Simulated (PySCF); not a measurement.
Someone meant to run R2SCAN/6-31G (PySCF) on C$_{4}$H$_{10}$N (SMILES [CH2]CNCC), doublet, geometry from GFN2-xTB.

The PySCF input:
```python
from pyscf import gto, scf, dft

mol = gto.M(
    atom='''
C    -2.154821    0.293393    0.482791
C    -1.291610   -0.814508    0.039838
N    -0.032531   -0.319630   -0.547372
C     0.961575    0.163261    0.390340
C     2.242562    0.513366   -0.357092
H    -1.903974    0.846238    1.369129
H    -2.840545    0.749174   -0.206704
H    -1.780790   -1.410644   -0.735315
H    -1.012554   -1.471690    0.868456
H    -0.238966    0.398578   -1.236672
H     1.157683   -0.646650    1.099848
H     0.626857    1.041972    0.965154
H     3.021063    0.798435    0.345643
H     2.071347    1.342566   -1.040467
H     2.581360   -0.343640   -0.932730
''',
    basis='6-31g',
    charge=0,
    spin=1,
    verbose=4,
)

mf = dft.UKS(mol)
mf.xc = 'r2scan'
mf.kernel
print('E =', mf.e_tot)
```

What the program printed (banner, timings and long lists left out):

```
PySCF version 2.14.0

[INPUT] verbose = 4
[INPUT] num. atoms = 15
[INPUT] num. electrons = 41
[INPUT] charge = 0
[INPUT] spin (= nelec alpha-beta = 2S) = 1
[INPUT] symmetry False subgroup None
[INPUT] Mole.unit = angstrom
[INPUT] Symbol           X                Y                Z      unit          X                Y                Z       unit  Magmom
[INPUT]  1 C     -2.154821000000   0.293393000000   0.482791000000 AA   -4.072021537461   0.554432416865   0.912342765405 Bohr   0.0
[INPUT]  2 C     -1.291610000000  -0.814508000000   0.039838000000 AA   -2.440789159749  -1.539197046267   0.075282909350 Bohr   0.0
[INPUT]  3 N     -0.032531000000  -0.319630000000  -0.547372000000 AA   -0.061474680558  -0.604013161195  -1.034383168255 Bohr   0.0
[INPUT]  4 C      0.961575000000   0.163261000000   0.390340000000 AA    1.817113398229   0.308518576823   0.737635695463 Bohr   0.0
[INPUT]  5 C      2.242562000000   0.513366000000  -0.357092000000 AA    4.237827997357   0.970121141663  -0.674806081273 Bohr   0.0
[INPUT]  6 H     -1.903974000000   0.846238000000   1.369129000000 AA   -3.597989408293   1.599158056200   2.587278839200 Bohr   0.0
[INPUT]  7 H     -2.840545000000   0.749174000000  -0.206704000000 AA   -5.367852094503   1.415733679645  -0.390613948852 Bohr   0.0
[INPUT]  8 H     -1.780790000000  -1.410644000000  -0.735315000000 AA   -3.365205385364  -2.665730819261  -1.389543965285 Bohr   0.0
[INPUT]  9 H     -1.012554000000  -1.471690000000   0.868456000000 AA   -1.913449746333  -2.781091040261   1.641143991235 Bohr   0.0
[INPUT] 10 H     -0.238966000000   0.398578000000  -1.236672000000 AA   -0.451580293083   0.753203259277  -2.336971385918 Bohr   0.0
[INPUT] 11 H      1.157683000000  -0.646650000000   1.099848000000 AA    2.187703809065  -1.221991398450   2.078411498651 Bohr   0.0
[INPUT] 12 H      0.626857000000   1.041972000000   0.965154000000 AA    1.184588049266   1.969041709465   1.823876728028 Bohr   0.0
[INPUT] 13 H      3.021063000000   0.798435000000   0.345643000000 AA    5.708981675057   1.508823478267   0.653170606873 Bohr   0.0
[INPUT] 14 H      2.071347000000   1.342566000000  -1.040467000000 AA    3.914278538939   2.537082044153  -1.966197671648 Bohr   0.0
[INPUT] 15 H      2.581360000000  -0.343640000000  -0.932730000000 AA    4.878063428907  -0.649385485446  -1.762604248166 Bohr   0.0

nuclear repulsion = 182.643508508433
number of shells = 45
number of NR pGTOs = 150
number of NR cGTOs = 65
basis = 6-31g
ecp = {}
E = 0
```

### Question
Find the mistake and give the fix.

### Answer
mf.kernel was named but not called. No SCF is run; the script ends without an error and prints an energy of 0. Mend: mf.kernel().
```diff
 mf.xc = 'r2scan'
-mf.kernel
-print('E =', mf.e_tot)
+mf.kernel()
```
The mended run converges to -212.92081 Eh.
